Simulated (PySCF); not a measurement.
# [Yb(OCH3)2]+ at several levels of theory

Computed with PySCF 2.14.0 (density fitting, no spin-orbit coupling) at the geometry relaxed with PBE0:

```xyz
11
[Yb(OCH3)2]+ (singlet in the valence; each metal's 4f electrons, 13 of them, lie in its core potential, out of spins and levels)
Yb    0.0000    0.0000   -0.4050
O     1.6096    0.0072    0.6345
C     2.6163    0.0091    1.6138
H     3.5881   -0.2303    1.1552
H     2.6860    1.0003    2.0882
H     2.3987   -0.7381    2.3926
O    -1.6096   -0.0072    0.6345
C    -2.6163   -0.0091    1.6138
H    -3.5881    0.2303    1.1552
H    -2.6860   -1.0003    2.0882
H    -2.3987    0.7381    2.3926
```

```
level                                                              basis    state  HOMO (eV)  gap (eV)  charge on Yb1 (e)  population of f-type functions on Yb1 (polarisation alone where 4f lies in the core)  dipole about the centre of mass (D)  largest force component (eV/Å)
 PBE0      Yb lcecp-1-SVP with ECP59, O def2-SVP, C def2-SVP, H def2-SVP  singlet     -12.18      5.11               1.40                                                                                  0.06                                 2.85                            0.01
wB97X                                                           the same  singlet     -14.55      9.56               1.42                                                                                  0.07                                 3.20                            0.51
 PBE0  Yb lcecp-1-TZVP with ECP59, O def2-TZVP, C def2-TZVP, H def2-TZVP  singlet     -12.18      5.13               1.71                                                                                  0.06                                 3.04                            0.33
```

In the lcecp rows the 4f levels are missing from HOMO and gap, and the state counts the valence alone.

Charges are Mulliken's, which hang on the basis. The relaxation used the grid (50, 194), these runs (75, 302) or, all-electron (x2c bases, spin-free X2C Hamiltonian), (99, 590).

Question: What does CAM-B3LYP with Yb lcecp-1-SVP with ECP59, O def2-SVP, C def2-SVP, H def2-SVP give here?

Answer: state singlet, HOMO (eV) -13.57, gap (eV) 7.16, charge on Yb1 (e) 1.38, population of f-type functions on Yb1 (polarisation alone where 4f lies in the core) 0.06, dipole about the centre of mass (D) 3.00, largest force component (eV/Å) 0.17. Time: 9.3 s on 2 threads of Arm Neoverse V1, on a shared host, from an already converged density.

In the first row's basis the gap widens with exact exchange: 5.1 eV for PBE0 (a fixed share); 7.2 to 9.6 eV for CAM-B3LYP, wB97X (rising or full at long range).

A frequency check found unstable modes (2, the lowest at -38 cm⁻¹), so the relaxed geometry is a saddle point, or these are noise. An lcecp potential fixes the number of 4f electrons, so in runs with it no electron can move into or out of that shell.
